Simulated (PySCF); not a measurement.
The multiplicity was assumed; other spin states weren't computed.

Excitations are Tamm–Dancoff values on a coarser integration grid. The basis has no diffuse functions, so Rydberg states are missing or too high.

Z-matrix (Å, degrees):
```
Si
Si 1 2.2796
Si 2 2.3308 1 92.46
Si 1 2.3506 2 109.65 3 9.98
Si 3 2.3545 2 106.56 1 129.24
Si 5 2.3534 3 88.63 2 -117.28
Si 6 2.3302 5 106.58 3 -28.40
Si 7 2.2803 6 92.94 5 129.62
Si 8 2.3504 7 109.14 6 9.43
Si 5 2.3548 6 88.63 7 -117.04
Si 10 2.3306 5 106.50 6 -28.45
Si 11 2.2788 10 92.91 5 129.61
Si 12 2.3488 11 109.13 10 9.49
Si 1 2.3608 2 121.40 3 -133.79
Si 8 2.3628 7 121.25 6 -133.61
Si 12 2.3636 11 121.18 10 -133.50
Si 10 2.4065 11 125.52 12 -36.21
Si 6 2.4069 7 125.45 8 -36.15
Si 3 2.4088 2 125.58 1 -36.70
Si 16 2.4294 12 83.81 11 115.50
```
Charge 0, spin multiplicity 1.

Task: Give the LUMO, S1–T1 gap (TDA) and S1 oscillator strength at the level PBE0-D3(BJ)/def2-SVP // B3LYP-D3(BJ)/def2-SVP (PySCF).

Result: 
```
Quantity                  Result
----------------------  --------
LUMO                    -3.71 eV
S1–T1 gap (TDA)          0.36 eV
S1 oscillator strength     0.001
```
